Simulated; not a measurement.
Consider the substitution at a C–C bond: `CC[O][Zn][Cl]` + `C[NH][Al]([OH])[OH]` → `C[N](C)[Al]([OH])[OH]` + `C[O][Zn][Cl]`.

Computed with an electronic-structure code on PBE0-D4/def2-TZVP structures; ΔE is electronic, products minus reactants. CBS: MP2 limit from def2 TZ/QZ plus the TZ coupled-cluster correction, frozen cores. DFT in def2-TZVPP. B3LYP here is the variant with VWN-RPA as its local correlation; programs differ in this. Scalar relativity is left out up to krypton. One conformer a species, not always the lowest.

`CC[O][Zn][Cl]`:

Cartesian coordinates in Å:
```
C -1.592 0.080 -0.177
C -0.107 0.294 -0.355
O 0.584 -0.478 0.600
Zn 2.334 -0.568 0.796
Cl 4.378 -0.775 1.147
H -1.844 -0.974 -0.312
H -1.903 0.379 0.826
H -2.156 0.668 -0.906
H 0.183 0.012 -1.378
H 0.124 1.363 -0.242
```

`C[NH][Al]([OH])[OH]`:

Cartesian coordinates in Å:
```
C -1.755 0.344 -0.112
N -0.441 0.144 -0.690
Al 1.052 -0.215 0.173
O 2.551 -0.434 -0.587
O 0.958 -0.345 1.859
H -2.485 -0.391 -0.473
H -2.155 1.343 -0.322
H -1.700 0.239 0.973
H -0.448 0.233 -1.694
H 2.701 -0.380 -1.528
H 1.722 -0.537 2.399
```

`C[N](C)[Al]([OH])[OH]`:

Z-matrix (Å, degrees):
```
C
N 1 1.440
H 1 1.100 2 111.8
H 1 1.100 2 111.8 3 120.0
H 1 1.093 2 111.2 3 -120.0
C 2 1.444 1 112.6 3 -60.1
Al 2 1.765 1 124.8 3 119.9
H 6 1.092 2 110.7 1 -180.0
H 6 1.100 2 111.5 1 59.9
H 6 1.100 2 111.5 1 -59.8
O 7 1.695 2 124.0 1 -0.3
O 7 1.693 2 117.1 1 179.7
H 11 0.954 7 125.6 2 -0.5
H 12 0.955 7 122.0 2 179.9
```

`C[O][Zn][Cl]`:

Cartesian coordinates in Å:
```
C -0.062 -0.641 0.909
O -0.288 -0.554 -0.472
Zn 0.026 0.844 -1.499
Cl 0.341 2.408 -2.840
H -0.361 -1.640 1.244
H 0.994 -0.506 1.176
H -0.650 0.089 1.482
```

```tsv
level	ΔE (kcal/mol)	difference from CCSD(T)/CBS
B3LYP-D4	9.5	-1.2
ωB97X-V	9.9	-0.8
ωB97M-V	10.2	-0.5
B2PLYP	10.4	-0.3
PBE	10.0	-0.7
r2SCAN	10.3	-0.4
PBE0	10.4	-0.3
B3LYP	10.4	-0.3
HF/def2-TZVPP	11.1	0.4
CCSD/def2-TZVPP	10.4	-0.3
CCSD(T)/def2-TZVPP	10.2	-0.5
HF/def2-QZVPP	11.1	0.4
SCS-MP2/def2-QZVPP	10.5	-0.2
HF/CBS(def2)	11.1	0.4
MP2/CBS(def2)	10.9	0.2
CCSD/CBS(def2)	10.9	0.2
CCSD(T)/CBS	10.7	0
```

Largest T1 diagnostic among the species: 0.015.

The D4 term adds −0.9 kcal/mol with B3LYP and −0.5 kcal/mol with PBE0; it sums over pairs of atoms, weighted by their polarisabilities, and B3LYP, whose exchange is more repulsive, gets the larger term.

Wall times of runs on species here (7 to 14 atoms): PBE0-D4/def2-TZVPP single point (4 runs), 2.4 to 4.8 s each; B97M-V/def2-TZVPP single point (3 runs), 4.8 to 14 s each; wB97X-V/def2-TZVPP single point (4 runs), 4.3 to 11 s each; MP2/def2-QZVPP single point (2 runs), 21 to 23 s each; PBE0-D4/def2-TZVP relaxation (4 runs), 21 to 59 s each; CCSD(T)/def2-TZVPP single point (2 runs), 3.1 to 3.7 min each. They ran on 4 threads of various AMD EPYC, Arm Neoverse and Intel Xeon processors. The hosts were shared, and the program was a development build.
